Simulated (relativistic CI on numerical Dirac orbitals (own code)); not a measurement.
Computed by Dirac-Coulomb-Breit CI, orbitals from a KLI potential per configuration, QED by a radiative potential, unscaled Slater integrals (own radial code, finite nucleus).

Configurations in the expansion: 1s², 1s2s, 1s2p, 1s3s, 1s3p, 1s3d, 1s4s, 1s4p, 1s4d, 1s4f, 1s5s, 1s5p, 1s5d, 1s5f, 1s5g, 1s6s, 1s6p, 1s6d, 2s². Levels of other configurations are missing.

At this charge energies of transitions that change n are usually good to better than 1 %, and those within a shell (Δn = 0) to a few per cent.

Outline of the computed level scheme of Mc CXIV. Lowest level of each configuration: 1s² ¹S0 at 0 eV; 1s2p ³P°1 at 165930 eV; 1s2s ³S1 at 166016 eV; 1s3p ³P°1 at 201322 eV; 1s3s ³S1 at 201361 eV; 1s3d ³D2 at 205557 eV; 1s4p ³P°1 at 213006 eV; 1s4s ³S1 at 213023 eV; 1s4d ³D2 at 214748 eV.

Some strong electric-dipole decays among the lowest 27 levels: 1s2p ¹P°1 → 1s² ¹S0 (1.1e+17 s⁻¹); 1s2p ³P°1 → 1s² ¹S0 (7.5e+16 s⁻¹); 1s3p ¹P°1 → 1s² ¹S0 (3.3e+16 s⁻¹); 1s4p ¹P°1 → 1s² ¹S0 (1.4e+16 s⁻¹); 1s3p ³P°1 → 1s² ¹S0 (1.3e+16 s⁻¹); 1s3d ³D2 → 1s2p ³P°1 (1.2e+16 s⁻¹); 1s3d ³D3 → 1s2p ³P°2 (1.1e+16 s⁻¹); 1s3d ¹D2 → 1s2p ¹P°1 (9.5e+15 s⁻¹).

LS names give the leading component of a level, which can be under half, so a name can repeat, a term be missing and a line seem to break the LS rules.

Timing: a run of the calculation behind this took 1.7 s of wall time on one thread (processor not recorded).
